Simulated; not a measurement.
`[SiH3]O[CH2][SnH3]` + `O=CO` → `O=C[O][SnH3]` + `CO[SiH3]` at 400 K and 1 bar (ligand exchange at the Sn–C bond).

Program: an electronic-structure code. Geometries: PBE0-D4/def2-TZVP. ΔE: electronic, gas phase. CCSD(T)/CBS is the MP2 limit (def2-TZVPP, def2-QZVPP) plus CCSD(T) − MP2 in def2-TZVPP, frozen cores. This one scheme is used for every species. def2 core potentials past Kr. For Sn outer-core shells are correlated without core-valence functions, which leaves a few kJ/mol of doubt a bond. Each species was taken in one conformer, which may not be the lowest.

```csv
species,CCSD(T)/CBS energy (Eh),H − E (kJ/mol),S (J/(mol·K))
`[SiH3]O[CH2][SnH3]`,-621.12734,239.0,425.8
`O=CO`,-189.60296,105.1,262.3
`O=C[O][SnH3]`,-404.83174,143.6,352.8
`CO[SiH3]`,-405.93001,201.0,323.1
```

H − E and S are ideal-gas, rigid-rotor, harmonic terms from PBE0-D4/def2-TZVP, for one conformer and one mirror image of each species. 1 Eh = 2625.50 kJ/mol, R = 8.31446 J/(mol·K).

Question: By hand: ΔE, ΔH, ΔS and ΔG.

Answer: ΔE = (-404.83174) + (-405.93001) − (-621.12734) − (-189.60296) = -0.03145 Eh = -82.6 kJ/mol. Δ(H − E) = 143.6 + 201.0 − 239.0 − 105.1 = 0.5, so ΔH = -82.1 kJ/mol. ΔS = 352.8 + 323.1 − 425.8 − 262.3 = -12.2 J/(mol·K). ΔG = -82.1 − 400 × (-12.2)/1000 = -77.2 kJ/mol.

Question: By hand: the equilibrium constant, and the temperature at which ΔG would vanish if ΔH and ΔS stayed fixed.

Answer: log₁₀ K = −ΔG/(RT ln 10) = 10.1. ΔG = 0 at ΔH/ΔS = 6730 K, far beyond where these terms or the molecules hold.

The number of gas molecules stays the same, so ΔS is small and ΔH decides. A doubt of 5 kJ/mol in ΔE shifts log₁₀ K by 0.7 here. Other conformers and mirror images would add mixing entropy, several J/(mol·K) or more a flexible species. Modes under 60 cm⁻¹, often nearly free rotors, make the harmonic entropy too high. These are equilibria of isolated gas molecules and say nothing of rates. Largest T1 diagnostic: 0.017 (customary marks: 0.02 for closed shells, 0.045 for open ones).

Wall times of runs on species here (5 to 12 atoms): PBE0-D4/def2-TZVPP single point (4 runs), 1.6 to 3.9 s each on 2 to 4 threads; MP2/def2-QZVPP single point (3 runs), 16 to 22 s each on 2 to 4 threads; PBE0-D4/def2-TZVP relaxation (4 runs), 11 to 53 s each on 2 to 4 threads; CCSD(T)/def2-TZVPP single point (4 runs), 11 s to 2.8 min each on 2 to 4 threads; PBE0-D4/def2-TZVP vibrational analysis (4 runs), 51 s to 2.4 min each on 2 to 4 threads; CCSD(T)/def2-QZVPP single point, 8 min on 2 threads. They ran on various AMD EPYC, Arm Neoverse and Intel Xeon processors (where recorded). Some hosts were shared, and the program was a development build.
